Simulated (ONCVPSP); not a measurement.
Debugging a pseudopotential input (polonium (Po), ONCVPSP 4.0.1)

Command:

```bash
oncvpspr.x < Po.dat > Po.out
```

Input:

```
# ATOM AND REFERENCE CONFIGURATION
# atsym  z   nc   nv     iexc    psfile
  Po 84.00   10    5        4      upf
#
#   n    l    f
    1    0    2.00
    2    0    2.00
    2    1    6.00
    3    0    2.00
    3    1    6.00
    3    2   10.00
    4    0    2.00
    4    1    6.00
    4    2   10.00
    4    3   14.00
    5    0    2.00
    5    1    6.00
    5    2   10.00
    6    0    2.00
    6    1    2.00
#
# PSEUDOPOTENTIAL AND OPTIMIZATION
# lmax
    2
#
#   l,   rc,      ep,       ncon, nbas, qcut
    0    1.15    0.00    5    9    9.10
    1    1.35    0.00    3    6    9.20
    2    1.80    0.00    4    8   10.20
#
# LOCAL POTENTIAL
# lloc, lpopt,  rc(5),   dvloc0
    4    3    0.95    0.00
#
# VANDERBILT-KLEINMAN-BYLANDER PROJECTORs
# l, nproj, debl
    0    2    1.60
    1    2   40.00
    2    2    1.60
#
# MODEL CORE CHARGE
# icmod, fcfact, rcfact
    3    2.00    1.45
#
# LOG DERIVATIVE ANALYSIS
# epsh1, epsh2, depsh
   -8.00    5.00    0.04
#
# OUTPUT GRID
# rlmax, drl
    6.00    0.01
#
# TEST CONFIGURATIONS
# ncnf
    4
# nvcnf
#   n    l    f
    5
    5    0    2.00
    5    1    6.00
    5    2   10.00
    6    0    2.00
    6    1    4.00
#
    5
    5    0    2.00
    5    1    6.00
    5    2   10.00
    6    0    2.00
    6    1    3.00
#
    5
    5    0    2.00
    5    1    6.00
    5    2   10.00
    6    0    2.00
    6    1    1.00
#
    5
    5    0    1.00
    5    1    6.00
    5    2   10.00
    6    0    2.00
    6    1    4.00
#
```

This is an input that runs to its end, with one change: debl of l = 1 set to 40.00 Ha.

Task: How does the run end?

Result: The program runs through. Ghost flags: GHOST(+) s at 286.2 eV; the largest excitation error among the 4 tests with output is 16.3 meV, as for the unchanged input. Messages: WARNING scattering state with energy 0.25000000; WARNING wellstate: negative energy specified for n= 6 l= 2; WARNING will be used for the first projector.

```
   6   1  -2  0.6667   -1.06615554   -1.06617261   -1.71E-05
   6   1   1  0.3333   -1.20022310   -1.20022631   -3.20E-06

    Total energies and differences
      AE_ref= -2.22467726E+04  AE_tst= -2.22458263E+04  dif=  9.46E-01
      PS_ref= -2.39202022E+02  PS_tst= -2.38255789E+02  dif=  9.46E-01
      PSP excitation error=  1.13E-05

Test configuration 4

   n   l kap    f        eae           eps        diff
   1   0  -1  2.0000-3422.67571454
   2   0  -1  2.0000 -617.74152886
   2   1  -2  4.0000 -503.41373850
   2   1   1  2.0000 -593.71217343
   3   0  -1  2.0000 -150.45202386
   3   1  -2  4.0000 -119.31687753
   3   1   1  2.0000 -139.60579743
   3   2  -3  6.0000  -97.36961765
   3   2   2  4.0000 -101.65242954
   4   0  -1  2.0000  -35.54022740
   4   1  -2  4.0000  -25.77009539
   4   1   1  2.0000  -30.80555689
   4   2  -3  6.0000  -17.15661286
   4   2   2  4.0000  -18.09646442
   4   3  -4  8.0000   -6.95511911
   4   3   3  6.0000   -7.17550511
   5   0  -1  1.0000   -6.92788489   -6.92942045   -1.54E-03
   5   1  -2  4.0000   -4.22640843   -4.23055952   -4.15E-03
   5   1   1  2.0000   -5.24881085   -5.25509961   -6.29E-03
   5   2  -3  6.0000   -1.69891597   -1.69853031    3.86E-04
   5   2   2  4.0000   -1.83466568   -1.83411841    5.47E-04
   6   0  -1  2.0000   -1.00213643   -1.00202387    1.13E-04
   6   1  -2  2.6667   -0.49576288   -0.49593409   -1.71E-04
   6   1   1  1.3333   -0.61401309   -0.61425013   -2.37E-04

    Total energies and differences
      AE_ref= -2.22467726E+04  AE_tst= -2.22411454E+04  dif=  5.63E+00
      PS_ref= -2.39202022E+02  PS_tst= -2.33574267E+02  dif=  5.63E+00
      PSP excitation error= -5.99E-04
```

Of two timed runs behind this, the shorter took 5.3 s of wall time and the longer 5.4 s, on one thread (processor not recorded).
